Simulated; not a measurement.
Species: Og. Configuration: [Rn] 5f14 6d10 7s2 7p6 (a chosen configuration; the ground configuration is not known).

All-electron calculation, scalar-relativistic Kohn-Sham, r2SCAN, spin-polarised, spherical densities, finite nucleus; meta-GGA in the generalised Kohn-Sham scheme; Fermi nuclear charge, rms radius 6.14 fm (estimated from 0.836 A^(1/3) + 0.57 fm). Program: a radial shooting solver on a logarithmic mesh with Libxc functionals.

Energy parts (eV):
total: -1473888.95
kinetic: 2057049.09
electron-nucleus: -4022760.81
Hartree: 512361.13
exchange-correlation: -20538.36

Orbitals (lengths in bohr, moments of r in powers of bohr; <r^-3> diverges for s and p1/2; r(90%) holds 90 % of the orbital's charge):
orbital  occ.  eigenvalue (eV)  <r^-3>      <r^4>  r(90%)   <1/r>
1s          2        -222909.1       -  4.362e-08  0.0170   217.3
2s          2        -46723.49       -  5.090e-06  0.0591   51.23
2p          6        -33601.51  151100  7.054e-06  0.0640   33.79
3s          2        -12722.22       -  0.0001842   0.144   17.91
3p          6        -9242.619   40800  0.0003033   0.164   13.27
3d         10        -7363.507    3266  0.0002509   0.157   11.78
4s          2        -3758.628       -   0.003412   0.298   7.764
4p          6        -2634.451   12150   0.006000   0.343   6.079
4d         10        -1918.807   925.0   0.007365   0.363   5.395
4f         14        -1286.031   216.3   0.006485   0.353   5.007
5s          2        -1041.546       -    0.04787   0.573   3.679
5p          6        -664.8172    3578    0.09196   0.675   2.932
5d         10        -397.8129   247.0     0.1517   0.767   2.518
6s          2        -224.4161       -     0.7200    1.13   1.738
5f         14        -157.0759   45.67     0.2945   0.908   2.113
6p          6        -114.2573   828.2      1.777    1.41   1.328
6d         10         -37.0301   41.24      5.664    1.89  0.9998
7s          2         -28.5837       -      19.46    2.58  0.7262
7p          6          -7.4015   95.56      107.4    3.96  0.4715

The highest occupied level is 7p at -7.402 eV. The electron density at the nucleus is 7.182e+07 e/bohr^3 (large components only). Summed over all electrons, <r^2> = 97.27 bohr^2, which gives a Langevin (diamagnetic) susceptibility term of -77 x 10^-6 cm^3/mol. The density falls to 0.001 e/bohr^3 at r = 4.76 bohr.

Timing: the run behind this took 0.35 s of wall time on one thread (processor not recorded).
